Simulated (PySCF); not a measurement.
Isomers of C7H15OPSi, mass 174.063 u with the commonest isotopes. The calculation used PBE0-D3(BJ)/def2-SVP geometry optimisation, gas phase (PySCF). One conformer each, none proved a minimum here; rigid rotors.

Task: Order these by dipole moment, largest first.
A. `[CH3:1][C:2]#[C:3][P@@:4](=[O:5])([CH2:6][SiH3:7])[CH2:8][CH2:9][CH3:10]` with C3–P4–C6–Si7 -165°, C3–P4–C8–C9 -55°, P4–C8–C9–C10 174°
B. `[CH3:1][CH2:2][P:3]1[CH2:4][CH2:5][C:6]([O:7][CH3:8])=[C:9]1[SiH3:10]` with C1–C2–P3–C4 -81°, C5–C6–O7–C8 11°, C2–P3–C4–C5 -81°, P3–C4–C5–C6 -22°, C4–C5–C6–O7 -168°, C2–P3–C9–C6 90°
C. `[CH3:1][O:2][C:3]1=[C:4]([SiH3:5])[P:6]1[C:7]([CH3:8])([CH3:9])[CH3:10]` with C1–O2–C3–C4 0°

Result: A (4.96 D), B (4.20 D), C (2.18 D).

Task: Order these by rotational constant C, largest first.
A. `[CH3:1][CH2:2][P:3]1[CH2:4][CH2:5][C:6]([O:7][CH3:8])=[C:9]1[SiH3:10]` with C1–C2–P3–C4 -81°, C5–C6–O7–C8 11°, C2–P3–C4–C5 -81°, P3–C4–C5–C6 -22°, C4–C5–C6–O7 -168°, C2–P3–C9–C6 90°
B. `[CH3:1][O:2][C:3]1=[C:4]([SiH3:5])[P:6]1[C:7]([CH3:8])([CH3:9])[CH3:10]` with C1–O2–C3–C4 0°
C. `[CH3:1][C:2]#[C:3][P@@:4](=[O:5])([CH2:6][SiH3:7])[CH2:8][CH2:9][CH3:10]` with C3–P4–C6–Si7 -165°, C3–P4–C8–C9 -55°, P4–C8–C9–C10 174°

Result: B (547.4 MHz), A (522.9 MHz), C (450.8 MHz).

Task: Order these by rotational constant A, smallest first.
A. `[CH3:1][CH2:2][P:3]1[CH2:4][CH2:5][C:6]([O:7][CH3:8])=[C:9]1[SiH3:10]` with C1–C2–P3–C4 -81°, C5–C6–O7–C8 11°, C2–P3–C4–C5 -81°, P3–C4–C5–C6 -22°, C4–C5–C6–O7 -168°, C2–P3–C9–C6 90°
B. `[CH3:1][O:2][C:3]1=[C:4]([SiH3:5])[P:6]1[C:7]([CH3:8])([CH3:9])[CH3:10]` with C1–O2–C3–C4 0°
C. `[CH3:1][C:2]#[C:3][P@@:4](=[O:5])([CH2:6][SiH3:7])[CH2:8][CH2:9][CH3:10]` with C3–P4–C6–Si7 -165°, C3–P4–C8–C9 -55°, P4–C8–C9–C10 174°

Result: C (940.7 MHz), B (1233 MHz), A (1274 MHz).

```tsv
SMILES	point group	Ia (u·Å²)	Ib (u·Å²)	Ic (u·Å²)	κ	μa (D)	μb (D)	μc (D)
COC1=C([SiH3])P1C(C)(C)C	C1	409.93	714.91	923.29	-0.53	1.11	0.76	1.72
CCP1CCC(OC)=C1[SiH3]	C1	396.73	716.87	966.49	-0.52	1.33	3.83	1.09
CC#C[P@@](=O)(C[SiH3])CCC	C1	537.26	790.79	1120.99	-0.23	3.08	1.86	3.42
```

Cost: 3 timed runs behind this (PBE0-D3(BJ)/def2-SVP geometry optimisation; inputs of 25 atoms) took 5.4 to 12 min of wall time each, on one thread of various Arm Neoverse and Intel Xeon processors. The hosts were shared with other jobs, which can slow a run.
